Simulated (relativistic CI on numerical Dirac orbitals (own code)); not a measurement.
# One change at a time: Db¹⁰¹⁺

Base calculation: Dirac-Coulomb-Breit CI, orbitals from a KLI potential per configuration, model QED, unscaled Slater integrals.

Configuration list (outside the closed core 1s2): 2s2, 2s 2p, 2p2, 2p 3s, 2p 3p, 2s 3s, 2s 3p, 2s 3d, 2s 4s, 2s 4p, 2s 4d, 2s 4f, 3s2, 3s 3p, 3p2. Levels of other configurations are missing.

The lowest level and the first level of each name with at least 55 % of one term (blank where a level has no safe partner in the second run):

```tsv
Level	Base (eV)	Shift (eV)
2s2 1S_0	0.0	0.0
2s 2p 3P°_0	316.8	-68.6
2s 2p 3P°_1	357.6	-46.8
2p2 3P_0	872.9	-143.4
2s 2p 3P°_2	8411.4	+34.6
2s 2p 1P°_1	8563.0	+21.0
2p2 3P_1	8881.4	-45.9
2p2 1D_2	8893.3	-21.0
2p2 3P_2	17017.9	+47.9
2p2 1S_0	17130.8	+18.9
2s 3s 3S_1	26309.6	+55.5
2s 3s 1S_0	26379.9	+48.4
2s 3p 3P°_1	26444.3	+40.2
2s 3p 3P°_0	26451.6	+29.7
2p 3s 3P°_0	26686.2	-13.2
2p 3s 3P°_1	26689.2	-6.3
2p 3p 3D_1	26754.5	-20.3
2p 3p 3P_0	26870.3	-34.7
2s 3p 3P°_2	28855.1	+58.5
2s 3p 1P°_1	28867.9	+57.3
2s 3d 3D_1	28901.5	+62.3
2s 3d 3D_2	28903.9	+71.4
```

At this charge energies of transitions that change n are usually good to better than 1 %, and those within a shell (Δn = 0) to a few per cent.

(1) One thing was changed in a second run, which moved the levels as shown. Which?
A. QED terms removed
B. configuration mixing switched off
C. valence Slater integrals scaled by 0.9
D. Breit term removed

## Answers

(1) D. Breit term removed. The Breit term mainly narrows fine-structure intervals, so removing it widens them.

LS names give the leading component of a level, which can be under half, so a name can repeat, a term be missing and a line seem to break the LS rules.

Of two timed runs behind this, the shorter took 0.28 s of wall time and the longer 0.93 s, on one thread (processor not recorded).
